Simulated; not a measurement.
Mt I, 109 electrons, occupied as [Rn] 5f14 6d7 7s2 (a chosen configuration; the ground configuration is not known). Calculated with a radial shooting solver on a logarithmic mesh with Libxc functionals: scalar-relativistic Kohn-Sham, LDA (Slater exchange, Perdew-Wang correlation), spin-polarised, spherical densities, point nucleus; open shells are filled with parallel spins first (spin-orbit coupling, left out, can overturn this in heavy ions). Some entries of the table are withheld. Estimate them.

| orbital | occ. | eigenvalue (hartree) | <1/r> (bohr^-1) |
|---|---|---|---|
| 1s up | 1 | -6596.743 | 178.1 |
| 1s down | 1 | -6596.743 | 178.1 |
| 2s up | 1 | -1325.177 | 41.89 |
| 2s down | 1 | -1325.174 | 41.89 |
| 2p up | 3 | -1008.505 | 30.21 |
| 2p down | 3 | -1008.503 | 30.21 |
| 3s up | 1 | -352.0443 | 14.96 |
| 3s down | 1 | -352.0429 | 14.96 |
| 3p up | 3 | -267.3886 | 11.80 |
| 3p down | 3 | -267.3871 | 11.80 |
| 3d up | 5 | -214.2727 | 10.67 |
| 3d down | 5 | -214.2705 | 10.67 |
| 4s up | 1 | -98.75806 | 6.534 |
| 4s down | 1 | -98.75545 | 6.534 |
| 4p up | 3 | -71.40297 | 5.342 |
| 4p down | 3 | -71.40044 | 5.342 |
| 4d up | 5 | -51.18925 | 4.790 |
| 4d down | 5 | -51.18636 | 4.790 |
| 4f up | 7 | -31.97142 | 4.438 |
| 4f down | 7 | -31.96869 | 4.438 |
| 5s up | 1 | -24.77393 | 3.080 |
| 5s down | 1 | -24.76833 | 3.080 |
| 5p up | 3 | -15.74256 | 2.525 |
| 5p down | 3 | -15.73721 | 2.525 |
| 5d up | 5 | -8.48523 | 2.146 |
| 5d down | 5 | -8.47919 | 2.146 |
| 6s up | 1 | -4.18076 | 1.365 |
| 6s down | 1 | -4.15601 | 1.369 |
| 6p up | 3 | -1.88583 | 1.038 |
| 6p down | 3 | -1.84275 | 1.044 |
| 5f up | 7 | -1.83993 | (1) |
| 5f down | 7 | -1.82746 | (2) |
| 7s up | 1 | (3) | 0.4800 |
| 7s down | 1 | (4) | 0.4664 |
| 6d up | 5 | -0.24512 | 0.6597 |
| 6d down | 2 | -0.19457 | 0.6502 |

Answer. 
(1) 5f up <1/r> (bohr^-1): 1.677
(2) 5f down <1/r> (bohr^-1): 1.681
(3) 7s up eigenvalue (hartree): -0.32657
(4) 7s down eigenvalue (hartree): -0.28806

Run time: the calculation behind this took 0.4 s of wall time on one thread (processor not recorded).
